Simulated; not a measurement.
Reactions of C₂H₆OSi₂ (`O[SiH]1C=C1[SiH3]`).

Computed with an electronic-structure code on PBE0-D4/def2-TZVP structures; ΔE is electronic, products minus reactants. CBS: MP2 limit from def2 TZ/QZ plus the TZ coupled-cluster correction, frozen cores. This one scheme is used for every species. Functionals use def2-TZVPP. B3LYP here is the variant with VWN-RPA as its local correlation; programs differ in this. def2 core potentials past Kr. For Br, Cd outer-core shells are correlated without core-valence functions, which leaves a few kJ/mol of doubt a bond. Scalar relativity is left out up to krypton. Each species was taken in one conformer, which may not be the lowest.

```csv
reaction,B3LYP-D4 (kcal/mol),ωB97X-V (kcal/mol)
`O[SiH]1C=C1[SiH3]` → `[SiH3]C1=CO[SiH2]1`,-0.2,-1.3
`O[SiH]1C=C1[SiH3]` + `N[SiH](Cl)Cl` → `[SiH3]N[SiH](Cl)Cl` + `O[SiH]1C=C1`,-8.3,-8.8
`O[SiH]1C=C1[SiH3]` + `CO[SiH2]S` → `CO[SiH2]S[SiH3]` + `O[SiH]1C=C1`,-11.7,-12.4
`O[SiH]1C=C1[SiH3]` + `COB(C)O` → `COB(C)O[SiH3]` + `O[SiH]1C=C1`,-16.9,-16.9
`O[SiH]1C=C1[SiH3]` + `[OH][Cd][Br]` → `[SiH3][O][Cd][Br]` + `O[SiH]1C=C1`,-20.5,-21.7
`O[SiH]1C=C1[SiH3]` + H–F → `O[SiH]1C=C1F` + SiH₄,18.7,18.0
`O[SiH]1C=C1[SiH3]` + H₂ → `[SiH3]C1=C[SiH2]1` + H₂O,19.3,19.4
`O[SiH]1C=C1[SiH3]` → `O[SiH]1C=C1` + `[SiH2]`,59.9,62.5
`O[SiH]1C=C1[SiH3]` + `CSS` → `CSS[SiH3]` + `O[SiH]1C=C1`,-9.2,-9.6
`O[SiH]1C=C1[SiH3]` + H₂ → `O[SiH]1C=C1` + SiH₄,-0.8,-1.9
```

**Question.** Give the CCSD(T)/CBS values in the same order. (Best estimate.)

**Answer.** The calculation gave: 0.9, -8.8, -12.4, -16.9, -21.1, 23.1, 18.7, 60.6, -10.0, -0.6 kcal/mol.

Largest T1 diagnostic: 0.014, for `[SiH3]C1=CO[SiH2]1`.

Wall-clock times of runs on species here (2 to 15 atoms): PBE0-D4/def2-TZVPP single point (20 runs), 0.05 to 17 s each on 2 to 4 threads, plus one NVIDIA H100 GPU for one of the runs; PBE0-D4/def2-TZVP vibrational analysis (17 runs), 0.15 s to 3.7 min each on 2 to 4 threads, plus one NVIDIA H100 GPU for one of the runs. They ran on various AMD EPYC and Arm Neoverse processors (where recorded). Some hosts and some GPUs were shared, so the times are rough. The program was a development build.
